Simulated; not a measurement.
Reaction (substitution at a C–C bond): `C#C[CH](F)[SnH3]` + `NCS` → `C#CSCN` + `F[CH2][SnH3]`

Isolated molecules relaxed with PBE0-D4/def2-TZVP; ΔE leaves out vibrations. CCSD(T)/CBS is the MP2 limit (def2-TZVPP, def2-QZVPP) plus CCSD(T) − MP2 in def2-TZVPP, frozen cores. Elements past krypton have def2 core potentials. For Sn outer-core shells are correlated without core-valence functions, which leaves a few kJ/mol of doubt a bond. One conformer a species, not always the lowest.

| species | HF/def2-QZVPP energy (Eh) |
| --- | --- |
| `C#C[CH](F)[SnH3]` | -429.28824 |
| `NCS` | -492.81353 |
| `C#CSCN` | -568.51326 |
| `F[CH2][SnH3]` | -353.58860 |

(1) Work out ΔE.

Largest T1 diagnostic among the species: 0.013.

## Answers

(1) ΔE = (-568.51326) + (-353.58860) − (-429.28824) − (-492.81353) = -0.00009 Eh = -0.2 kJ/mol. CCSD(T)/CBS gives -7.2 kJ/mol.

In def2-TZVPP, CCSD(T) changes the Hartree–Fock value by −6.2 kJ/mol (the triples alone add −3.4 kJ/mol) and MP2 changes it by −10.6 kJ/mol. From PBE to PBE0 (25 % exact exchange), in def2-TZVPP and without D4, ΔE moves by +4.9 kJ/mol.

Wall-clock times of runs on species here (8 to 10 atoms): PBE0-D4/def2-TZVPP single point (4 runs), 1.2 to 3 s each; PBE0-D4/def2-TZVP vibrational analysis (3 runs), 53 s to 2.4 min each. They ran on 2 to 4 threads of various AMD EPYC, Arm Neoverse and Intel Xeon processors (where recorded). Some hosts were shared, and the program was a development build.
